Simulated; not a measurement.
Relaxation path of Li2O4 (start arrangement: planar triangle, atoms in the order Li-Li-O-O-O-O). Level of theory: PBE0-D3(BJ)/def2-TZVP, restricted.

```xyz
6

Li    -1.6840    -0.9739     0.0000
Li     0.0000    -0.9739     0.0000
O      1.6840    -0.9739     0.0000
O      0.8420     0.4912     0.0000
O      0.0000     1.9394     0.0000
O     -0.8420     0.4912     0.0000
```
Charge 0, spin multiplicity 1.

Energy above the end point at the optimiser's evaluations (trial steps that it rejected included):

| evaluation | kcal/mol |
|---|---|
| 1 | 230.29 |
| 2 | 193.59 |
| 4 | 123.12 |
| 5 | 109.14 |
| 7 | 89.93 |
| 8 | 80.67 |
| 10 | 61.72 |
| 11 | 57.99 |
| 13 | 51.29 |
| 14 | 48.11 |
| 16 | 43.11 |
| 17 | 39.89 |
| 19 | 33.56 |
| 20 | 29.99 |
| 22 | 18.45 |
| 23 | 10.08 |
| 25 | 1.71 |
| 26 | 0.04 |
| 28 | 0.01 |
| 29 | 0.00 |

Distances along the way (Å):

```tsv
evaluation	Li1–Li2	Li1–O3	Li1–O4	Li1–O5
1	1.68	3.37	2.92	3.36
6	2.37	4.02	3.53	2.72
12	3.30	4.81	4.08	1.67
17	3.37	4.28	3.22	1.77
23	3.00	2.45	2.09	1.81
29	2.72	1.88	1.88	1.88
```

Outcome: the atoms rearrange to a network that is three-dimensional, 10 bonds (2 Li with 4 neighbours, 4 O with 3 neighbours); minimum (D2h). The run left the plane of its flat start without a push: numerical noise or an electronic solution of lower symmetry broke it. The multiplicity was held at 1; other spin states were not compared, and one may lie lower.
